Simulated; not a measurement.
The input (input.yaml):

```yaml
crystal:
  periodic: [false, false, false]
  atoms:
    - { symbol: Ge, position_ang: [0.0, 0.0, 0.0] }
    - { symbol: Cl, position_ang: [0.0, 0.0, 2.47] }
    - { symbol: H, position_ang: [1.4616, 0.0, -0.5162] }
    - { symbol: H, position_ang: [-0.73, 1.2648, -0.5162] }
    - { symbol: H, position_ang: [-0.73, -1.2648, -0.5162] }
    - { symbol: H, position_ang: [0.0, 0.0, 4.14] }
magnetization:
  spin_polarized: true
  initial_magnetization: 1
basis:
  gaussian: { orbitals: def2-SVP }
hamiltonian:
  xc: hf
relax:
  f_tol: 0.15
  max_steps: 25
  restrain:
    - { distance: [1, 5], at: 1.37, k: 30.0 }
    - { distance: [0, 1], at: 3.42, k: 30.0 }
```

Command:

```bash
$ dft run input.yaml --threads 1 --pin off --max-ram 2048MiB --backend cpu --events-out ev --progress --plain --runs-dir out
```

Hardware: 1 thread of Arm Neoverse V2, with other jobs on the host.

Q: Roughly how long does this run take, and how much memory?

A: 8.4 s, with a peak of 0.15 GiB, for 7 ionic steps.
